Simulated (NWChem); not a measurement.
|  | SMILES | formula | geometry optimised at |
|---|---|---|---|
| A | [OH2]->[Ag][Br] | AgH2OBr | PBE0/def2-SVP |
| B | [OH2]->[Ag][I] | AgH2OI | PBE0/def2-SVP |
| C | [OH2]->[Ag][F] | AgH2OF | PBE0/def2-SVP |
| D | [OH2]->[Ag][Cl] | AgH2OCl | PBE0/def2-SVP |

**Question.** Rank by vertical ionisation energy (ΔSCF), lowest first, as NWChem gives it at B3LYP/def2-SVP; def2 core potentials past Kr.

**Answer.** B (8.40 eV), A (8.85 eV), D (9.24 eV), C (9.62 eV)
